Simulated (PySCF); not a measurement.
A species of formula C2H5ClO2Si has this rotational fingerprint, computed with PBE0-D3(BJ)/def2-SVP geometry optimisation, gas phase in PySCF:

| Quantity | Value |
| --- | --- |
| Rotational constants | A = 6772, B = 1114, C = 974.2 MHz |
| Dipole components | \|μa\| = 1.20 D, \|μb\| = 1.02 D, \|μc\| = 0.00 D |
| Inertial defect | -9.44 u·Å² |
| κ | -0.95 |

**Question.** Which structure is it? (One computed conformer of each.)
A. `[Cl:1][SiH:2]1[O:3][CH2:4][CH2:5][O:6]1` with Cl1–Si2–O3–C4 122°, Si2–O3–C4–C5 -21°, O3–C4–C5–O6 32°, C4–C5–O6–Si2 -29°
B. `[OH:1][SiH2:2][O:3]/[CH:4]=[CH:5]/[Cl:6]` with H–O1–Si2–O3 -66°, O1–Si2–O3–C4 92°, Si2–O3–C4–C5 -164°
C. `[CH3:1][C:2](=[O:3])[O:4][SiH2:5][Cl:6]` with C1–C2–O4–Si5 180°, C2–O4–Si5–Cl6 180°
D. `[OH:1][Si@@H:2]1[O:3][CH2:4][C@@H:5]1[Cl:6]` with H–O1–Si2–O3 66°
E. `[OH:1][Si@@H:2]1[O:3][CH2:4][C@H:5]1[Cl:6]` with H–O1–Si2–O3 42°
F. `[CH3:1][Si@@H:2]([Cl:3])[O:4][CH:5]=[O:6]` with C1–Si2–O4–C5 68°, Si2–O4–C5–O6 -2°

**Answer.** C. It is CC(=O)O[SiH2]Cl, a near-prolate asymmetric top, point group Cs. The candidates at the same level (rigid rotor, commonest isotopes):

```csv
SMILES,A (MHz),B (MHz),C (MHz),μa (D),μb (D),μc (D),Δ (u·Å²),point group,rotor
Cl[SiH]1OCCO1,4944,1680,1508,2.13,0.05,0.17,-67.97,C1,near-prolate asymmetric top
O[Si@@H]1OC[C@@H]1Cl,3352,2099,1481,1.01,0.81,1.02,-50.27,C1,asymmetric top
O[Si@@H]1OC[C@H]1Cl,4222,1560,1263,0.58,0.37,2.17,-43.54,C1,asymmetric top
O[SiH2]O/C=C/Cl,9344,729.3,709.6,1.12,0.87,1.06,-34.90,C1,near-prolate asymmetric top
CC(=O)O[SiH2]Cl,6772,1114,974.2,1.20,1.02,0.00,-9.44,Cs,near-prolate asymmetric top
C[Si@@H](Cl)OC=O,4571,1410,1165,0.02,0.56,0.65,-34.96,C1,asymmetric top
```

`O[Si@@H]1OC[C@H]1Cl` has B 40 % too high; `O[Si@@H]1OC[C@@H]1Cl` has B 88 % too high; `O[SiH2]O/C=C/Cl` has A 38 % too high; `Cl[SiH]1OCCO1` has C 55 % too high; `C[Si@@H](Cl)OC=O` has A 32 % too low. In the right answer the mirror of this Cs structure is the ab plane, so μc vanishes by symmetry (the 0.01 D computed is a residue). No structure here is proved a minimum.

Run times: 6 timed runs behind this (PBE0-D3(BJ)/def2-SVP geometry optimisation; inputs of 11 atoms) took 20 s to 2.2 min of wall time each (median 49 s), on one thread of various Arm Neoverse and Intel Xeon processors. The hosts were shared with other jobs, which can slow a run.
